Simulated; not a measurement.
Problem. These are the eigenvalues of the occupied orbitals of an atom or ion with whole-number occupations (hartree). All-electron calculation, scalar-relativistic Kohn-Sham, PBE, spin-polarised, spherical densities, finite nucleus; Fermi nuclear charge, rms radius of each element as measured or else 0.836 A^(1/3) + 0.57 fm. Program: a radial shooting solver on a logarithmic mesh with Libxc functionals.

| orbital | eigenvalue |
|---|---|
| 1s down | -5108.217 |
| 1s up | -5108.217 |
| 2s up | -983.4959 |
| 2s down | -983.4954 |
| 2p up | -794.4214 |
| 2p down | -794.4209 |
| 3s up | -254.4086 |
| 3s down | -254.3939 |
| 3p up | -202.7916 |
| 3p down | -202.7759 |
| 3d up | -162.9142 |
| 3d down | -162.9018 |
| 4s up | -67.86182 |
| 4s down | -67.85249 |
| 4p up | -51.04814 |
| 4p down | -51.04049 |
| 4d up | -35.85961 |
| 4d down | -35.85101 |
| 4f up | -20.40305 |
| 4f down | -20.38907 |
| 5s up | -15.92314 |
| 5s down | -15.87888 |
| 5p up | -10.55758 |
| 5p down | -10.50091 |
| 5d up | -5.39399 |
| 5d down | -5.32800 |
| 6s up | -2.69105 |
| 6s down | -2.63321 |
| 6p up | -1.45395 |
| 6p down | -1.41345 |
| 5f up | -0.72798 |
| 5f down | -0.66534 |

Which element is it, and in what charge state? The configuration may be excited. Open shells, if any, are filled with parallel spins first.

Solution. Z = 99, einsteinium, charge +2: Es2+ in [Rn] 5f11. The list shows which subshells hold electrons but not how many an open one holds; the 1s level, -5108.2 hartree, gives Z - s = 101.1 by -(Z - s)^2/2, which with screening and relativity narrows Z to a few neighbours, and the depths of the outer levels then fix element, charge and occupations together.

The run behind this needed 0.5 s on one thread (processor not recorded).
